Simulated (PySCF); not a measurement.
Compound: InMe2(nacnacH), C5H11InN2.
Geometry (PBE0-D3(BJ)/def2-SVP, Å), atoms numbered from 1 in this order:
```xyz
19
C5H11InN2 angstrom
In     0.8108    0.0167    0.5953
C      0.4123    0.0122    2.7255
H     -0.6703    0.1096    2.8958
H      0.9233    0.8460    3.2307
H      0.7549   -0.9259    3.1879
C      2.6930    0.0370   -0.4785
H      2.4971   -0.0431   -1.5579
H      3.3378   -0.8016   -0.1752
H      3.2433    0.9719   -0.2922
N     -0.5331    1.4936   -0.3654
C     -1.5728    1.2247   -1.1239
C     -2.0641   -0.0344   -1.4900
C     -1.5404   -1.2759   -1.1073
N     -0.4934   -1.5083   -0.3472
H     -0.3822    2.4904   -0.2447
H     -2.1352    2.0819   -1.5271
H     -2.9450   -0.0499   -2.1320
H     -2.0815   -2.1523   -1.4977
H     -0.3172   -2.4992   -0.2116
```

Theory: TDDFT PBE0/def2-SVPD, vertical, gas phase, core orbitals frozen in the response, def2 core potentials past Kr (PySCF 2.14.0, density-fitted response routines). Spin–orbit coupling is left out.

Transition dipole moments from the ground state, in atomic units and in the frame of the coordinates above (overall signs are arbitrary), for the states with f of 0.002 or more among the lowest 10:

| state | E (eV) | μx | μy | μz |
| --- | --- | --- | --- | --- |
| S1 | 4.101 | -0.013 | 1.015 | -0.005 |
| S2 | 4.887 | -0.245 | -0.004 | 0.341 |
| S3 | 5.181 | 0.008 | -0.796 | 0.006 |
| S5 | 5.618 | -0.368 | -0.006 | 0.519 |
| S9 | 6.109 | 0.356 | 0.006 | -0.496 |
| S10 | 6.439 | -0.028 | -0.005 | 0.239 |

Q: Work out the oscillator strengths.

A: f = (2/3) ΔE |μ|² with ΔE in hartree (27.2114 eV).

| state | \|μ\|² (au) | \|μ\| (D) | f |
| --- | --- | --- | --- |
| S1 | 1.030 | 2.58 | 0.103 |
| S2 | 0.177 | 1.07 | 0.021 |
| S3 | 0.634 | 2.02 | 0.081 |
| S5 | 0.404 | 1.62 | 0.056 |
| S9 | 0.373 | 1.55 | 0.056 |
| S10 | 0.058 | 0.61 | 0.009 |

Q: Which bond between heavy atoms lies closest to the direction of the S1 transition dipole?

A: C11–C12 and C12–C13, at 27° from it; next In1–N14 and In1–N10 at 47°.

Q: What angle do the transition dipoles of S1 and S3 make?

A: |cos θ| = |μa·μb| / (|μa| |μb|) = 1.00, so θ ≈ 0° (taken between 0 and 90°, since the signs are arbitrary).

Q: What peak molar absorption coefficient would the strongest computed level give as a lone Gaussian band 0.5 eV wide at half height?

A: ε(max) = 2.175×10⁸ f / FWHM, with the width in cm⁻¹. S1: 2.175×10⁸ × 0.1034 / 4033 ≈ 5600 L mol⁻¹ cm⁻¹.

One conformer stands for the species.

Run time: the TDDFT PBE0/def2-SVPD run behind this (19 atoms in its input) took 1.7 min (wall time) on one thread of Arm Neoverse V1, with a peak memory of 1.2 GiB. The host was shared with other jobs.
